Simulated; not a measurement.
Results of a calculation; reference values are marked as such.
Fm3+, configuration [Rn] 5f9 7s1 7p1 (not the ground configuration). Level of theory: Dirac Kohn-Sham, BLYP, spin-unpolarised, spherical densities, finite nucleus; open shells are shared between the two j in proportion to 2j + 1; Fermi nuclear charge, rms radius 5.89 fm (estimated from 0.836 A^(1/3) + 0.57 fm) (a radial shooting solver on a logarithmic mesh with Libxc functionals).

Normalised radial functions P(r) = r R(r) (large component), r in bohr:

r            6p1/2    6p3/2    5f5/2
0.0005029   0.0108   0.0005   0.0000
0.0006925   0.0141   0.0009   0.0000
0.0009461   0.0184   0.0016   0.0000
0.001303    0.0241   0.0029   0.0000
0.00178     0.0318   0.0051   0.0000
0.002451    0.0424   0.0089   0.0000
0.003376    0.0571   0.0154   0.0000
0.004611    0.0765   0.0257   0.0000
0.006351    0.1027   0.0426   0.0001
0.008746    0.1355   0.0680   0.0002
0.01195     0.1707   0.1020   0.0006
0.01645     0.2008   0.1434   0.0016
0.02248     0.2057   0.1786   0.0046
0.03096     0.1569   0.1839   0.0129
0.04263     0.0299   0.1220   0.0341
0.05824    -0.1491  -0.0205   0.0811
0.0802     -0.2808  -0.1964   0.1769
0.1104     -0.1918  -0.2458   0.3329
0.1509      0.1352  -0.0391   0.5077
0.2078      0.3939   0.2886   0.5856
0.2839      0.1560   0.2948   0.3952
0.3909     -0.4187  -0.1724  -0.1245
0.5384     -0.5003  -0.5189  -0.7456
0.7355      0.1954  -0.1434  -1.0818
1.013       0.9298   0.6225  -0.9938
1.384       0.9832   0.9663  -0.6602
1.906       0.5514   0.7198  -0.3168
2.624       0.1705   0.3007  -0.1054
3.585       0.0277   0.0695  -0.0226
4.937       0.0017   0.0069  -0.0024
6.799       0.0000   0.0002  -0.0001
9.289       0.0000   0.0000  0.0000

6p1/2: eigenvalue -77.543 eV, 4 radial nodes at r = 0.0451, 0.135, 0.310, 0.685 bohr, <r> = 1.33 bohr, 90 % of the charge inside 1.89 bohr. 6p3/2: eigenvalue -59.963 eV, 4 radial nodes at r = 0.0561, 0.157, 0.354, 0.782 bohr, <r> = 1.54 bohr, 90 % of the charge inside 2.21 bohr. 5f5/2: eigenvalue -51.021 eV, 1 radial node at r = 0.367 bohr, <r> = 0.990 bohr, 90 % of the charge inside 1.53 bohr.

The run behind this took 0.2 s (wall time) on one thread (processor not recorded).
